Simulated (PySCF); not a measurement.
# How methods differ on the ionisation energy of Cf⁷³⁺

Cf⁷³⁺ [Ar] 3d7 [3d3/2^4 3d5/2^3, M_J = 9/2] → Cf⁷⁴⁺ [Ar] 3d6 [3d3/2^4 3d5/2^2, M_J = 4], as a difference of total energies. Computed with PySCF 2.14 in an even-tempered Gaussian basis (15 s from 28 bohr⁻², ratio 2.8; 13 p from 36 bohr⁻², ratio 2.8; 8 d from 36 bohr⁻², ratio 2.8; 3 f from 120 bohr⁻², ratio 3), with the two-component X2C-1e Hamiltonian. Correlated levels: [Ne] frozen; the 72 highest virtual spinors dropped. "Screened" scales the spin-orbit matrix elements by Boettger's factors to mimic the two-electron term; Breit and QED terms are absent.

| method | ionisation energy (eV) |
| --- | --- |
| GHF (spin-free) | 9387.3 |
| GMP2 (spin-free) | 9388.3 |
| GHF (screened spin-orbit) | 9293.7 |
| GMP2 (screened spin-orbit) | 9293.8 |

Breit and QED terms and the two-electron picture change are absent.

The spin-free rows relax to the high-spin LS determinant and lack the spin-orbit shift.

The labels give the starting determinants; with spin-orbit coupling the two ends relaxed to ⟨J²⟩ = 24.75, ⟨L²⟩ = 16.82, ⟨S²⟩ = 2.53 and ⟨J²⟩ = 20.00, ⟨L²⟩ = 14.08, ⟨S²⟩ = 2.76.

For comparison: 9290 ± 90 eV (theoretical estimate listed by NIST; NIST Atomic Spectra Database, ionization energies).
